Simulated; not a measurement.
Stretching the C3–H4 bond in CH5BSe (SMILES CB[SeH]) (multiplicity 1 held, fragments rigid). Energies count from the point at 1.096 Å.
Geometry at that point (charge 0, multiplicity 1):
```xyz
8

B     -0.1528    -0.5534     1.0626
H     -1.1320    -0.5894     1.7355
C      1.1691    -1.2645     1.4816
H      0.9786    -2.3331     1.6320
H      1.4936    -0.8885     2.4585
H      2.0000    -1.1608     0.7826
Se    -0.2340     0.4253    -0.5976
H     -1.6347     0.8649    -0.4932
```

Restricted levels (R-, RO-) in cc, def2 and unpolarised 6-31G sets keep to the state of the molecule at rest. Unrestricted levels (U-) break spin symmetry where that is lower. Active spaces are followed from a long bond inwards. Levels need not reach the same state.

Cores are frozen in the correlated methods. Filled d and f shells under p-block atoms count as core.

The values were computed with an electronic-structure code (Gaussian orbitals). Values without a source in brackets are computed.

| level | energy at R = 3.507 Å (kcal/mol) |
|---|---|
| R-MP2/cc-pVDZ | 141.27 |
| U-MP2/cc-pVDZ | 107.04 |
| R-SCS-MP2/cc-pVDZ | ? |
| R-CCSD/cc-pVDZ | 119.86 |
| U-CCSD/cc-pVDZ | 106.54 |
| CASSCF(2,2)/cc-pVDZ | ? |
| FIC-NEVPT4(SD) on CASSCF(2,2)/cc-pVDZ | 106.43 |
| FIC-MRCISD on CASSCF(2,2)/cc-pVDZ | 105.40 |
| FIC-MRCISD+Q on CASSCF(2,2)/cc-pVDZ | 106.48 |

At this long bond R-CCSD, like R-MP2, ends too high, well above U-CCSD and the multireference levels: this is a failure of the method on a closed-shell reference, not the bond's true energy.

Question: Fill in the missing entries.

Answer: 
- R-SCS-MP2/cc-pVDZ, energy at R = 3.507 Å (kcal/mol): 134.04
- CASSCF(2,2)/cc-pVDZ, energy at R = 3.507 Å (kcal/mol): 96.97

Doubts at one or more of the structures used: a restricted determinant that unrestricted orbitals would lower (R-MP2/cc-pVDZ, R-SCS-MP2/cc-pVDZ, R-CCSD/cc-pVDZ); a spin-contaminated determinant (U-MP2/cc-pVDZ, U-CCSD/cc-pVDZ); other coupled-cluster roots lie near (R-CCSD/cc-pVDZ); T1 above 0.05 (R-CCSD/cc-pVDZ).

The program is a code for electronic structure.
